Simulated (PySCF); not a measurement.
**Indirect couplings**

Geometry (Å), atoms numbered from 1 in this order:
```xyz
17

C     2.7279    0.4960   -0.1446
C     1.3379    0.1168   -0.0835
C     0.7881   -0.7146    0.9117
C    -0.5389   -1.0402    0.9725
C    -1.6360   -0.6279    0.0197
F    -2.5939   -1.5482    0.0487
F    -1.1843   -0.5031   -1.2390
C    -2.2407    0.7441    0.4513
F    -2.5536    0.6908    1.7353
F    -3.2970    1.0131   -0.2662
F    -1.3140    1.6838    0.2698
H     3.3678    0.0701    0.6365
H     3.1122    0.2556   -1.1590
H     2.7839    1.6066   -0.1460
H     0.6712    0.5167   -0.8563
H     1.4494   -1.1021    1.6932
H    -0.8988   -1.6431    1.8155
```

Total charge +1.

Indirect spin–spin couplings were computed at B3LYP/pcJ-1 (spin–dipole term only in couplings to heteroatoms) (PySCF) on a PBE0-D3(BJ)/def2-SVP structure, for the isolated molecule, without vibrational or relativistic corrections. Couplings are averaged over pairs made equivalent by symmetry, fast rotation or ring inversion, so a value needn't be that of the named pair in this geometry, while other rotamers aren't included; one pair stands for each set, and the list holds a selection of those of at least 0.8 Hz over up to four bonds, among pairs with at least one F or H atom (others weren't computed). One-bond C–F couplings come out tens of Hz too large with common functionals.

Isotopes: ¹³C, ¹⁹F, ¹H.

| pair | bonds | J (Hz) |
| --- | --- | --- |
| C1, H12 | 1 | 140.6 |
| C2, H15 | 1 | ? |
| C3, H16 | 1 | 185.3 |
| C4, H17 | 1 | 183.4 |
| C5, F6 | 1 | -326.0 |
| C8, F9 | 1 | -362.6 |
| C2, H16 | 2 | ? |
| C3, H15 | 2 | 3.7 |
| C4, F6 | 2 | ? |
| C4, H16 | 2 | 1.6 |
| C5, F9 | 2 | ? |
| F6, F7 | 2 | 245.9 |
| F9, F10 | 2 | 53.0 |
| H12, H13 | 2 | -20.7 |
| C1, H16 | 3 | ? |
| C2, H17 | 3 | 9.3 |
| C3, F6 | 3 | 2.1 |
| C4, F9 | 3 | ? |
| C4, H15 | 3 | 2.9 |
| C5, H16 | 3 | 10.6 |
| F6, F9 | 3 | -8.8 |
| F6, H17 | 3 | 10.1 |
| H12, H15 | 3 | ? |
| H15, H16 | 3 | ? |
| H16, H17 | 3 | 11.6 |
| F9, H17 | 4 | 1.0 |

Estimate the withheld couplings, with signs.

## Answers


- ¹J(C2,H15) = 177.2 Hz (bond length 1.096 Å, sp2 carbon)
- ²J(C2,H16) = 2.6 Hz (angle at C3 119°)
- ²J(C4,F6) = 23.6 Hz (mean over equivalent pairs that range from 13.0 to 34.2 Hz in this conformer)
- ²J(C5,F9) = 41.6 Hz (mean over equivalent pairs that range from 34.5 to 46.2 Hz in this conformer)
- ³J(C1,H16) = 4.6 Hz (dihedral angle 0°)
- ³J(C4,F9) = -1.7 Hz (mean over equivalent pairs that range from -2.6 to 0.0 Hz in this conformer)
- ³J(H12,H15) = 7.7 Hz (mean over equivalent pairs that range from 2.8 to 17.1 Hz in this conformer)
- ³J(H15,H16) = 14.9 Hz (dihedral angle 179°)

Cost: the B3LYP/pcJ-1 indirect spin-spin coupling run behind this (17 atoms in its input) took 1.9 min of wall time on 2 threads of Intel Xeon Platinum 8488C, with a peak memory of 1.8 GiB. The host was shared, so the time is rough.
